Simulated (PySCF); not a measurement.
Dipole moment of molecules with a metal or metalloid centre, at PBE and at PBE0.

Values in D, from PySCF. Where two bases are given, the first is that of PBE. PBE0 is a level with its own limits.

| system | basis | PBE | PBE0 | PBE − PBE0 |
|---|---|---|---|---|
| C[Si](C)(O)CC[SiH3] singlet | def2-SVP | 2.14 | 2.14 | 0.00 |
| Al(OH)3(OH2) singlet | def2-TZVP | 1.58 | 1.61 | -0.02 |
| C[SiH2]c1ccc([Si](F)(F)F)cc1 singlet | def2-SVP | 3.56 | 3.82 | -0.26 |
| In(Br)2(Et) singlet | def2-TZVP | 3.81 | 3.87 | -0.05 |
| B(Cl)(F)(iPr) singlet | def2-TZVP | 1.51 | 1.61 | -0.11 |
| B(OH)(OMe)(iPr) singlet | def2-SVP | 1.72 | 1.77 | -0.05 |
| Se(F)(I) singlet | def2-TZVP | 1.39 | 1.53 | -0.14 |
| Br[SiH2]c1ccccc1 singlet | def2-TZVP | 2.15 | 2.23 | -0.08 |
| CC(=O)[SiH2]CC=O singlet | def2-TZVP | 2.91 | 2.90 | 0.01 |
| N[SiH2][SiH2][Si](Cl)(Cl)Cl singlet | def2-TZVP | 1.61 | 1.66 | -0.05 |
| B/C=C\Cl singlet | def2-TZVP | 1.68 | 1.62 | 0.06 |
| N#Cc1ccc([SiH3])cc1 singlet | def2-TZVP | 4.12 | 4.26 | -0.14 |
| FC(F)(F)C[SiH3] singlet | def2-TZVP | 2.16 | 2.33 | -0.16 |
| COC(=O)[SiH2]O[SiH3] singlet | def2-TZVP | 1.81 | 1.77 | 0.04 |
| COc1ccccc1O[SiH3] singlet | def2-SVP | 0.85 | 0.89 | -0.04 |
| OB(O)[SiH2]C[SeH] singlet | def2-TZVP | 2.80 | 2.79 | 0.01 |
| CC(C)(C)/C=C\B(O)O singlet | def2-SVP | 1.39 | 1.38 | 0.01 |
| c1cncc(Sc2ccc[se]2)c1 singlet | def2-SVP | 0.99 | 0.93 | 0.06 |
| B[SiH2]CC(F)(F)F singlet | def2-TZVP | 1.89 | 2.08 | -0.18 |
| C=Cc1ccccc1[SeH] singlet | def2-SVP | 0.84 | 0.97 | -0.13 |
| CC(C)(C)C[SiH2]C(=O)O singlet | def2-SVP | 1.93 | 2.03 | -0.09 |
| COC(=O)c1ccc([SiH3])cc1 singlet | def2-SVP | 1.61 | 1.67 | -0.06 |
| CCC[SiH2]F singlet | def2-TZVP | 1.96 | 2.04 | -0.08 |
| c1csc(Sc2ccc[se]2)c1 singlet | def2-SVP | 1.43 | 1.62 | -0.19 |

What do these rows say about the size and sign of the difference from PBE0?

The mean difference from PBE0 is -0.07 D (median -0.06) and the mean absolute one 0.08 D (median 0.06); PBE lies above in 7 and below in 17 of 24 cases. It is closest for C[Si](C)(O)CC[SiH3] singlet (0.00), CC(C)(C)/C=C\B(O)O singlet (0.01), OB(O)[SiH2]C[SeH] singlet (0.01) and furthest off for C[SiH2]c1ccc([Si](F)(F)F)cc1 singlet (-0.26), c1csc(Sc2ccc[se]2)c1 singlet (-0.19), B[SiH2]CC(F)(F)F singlet (-0.18).
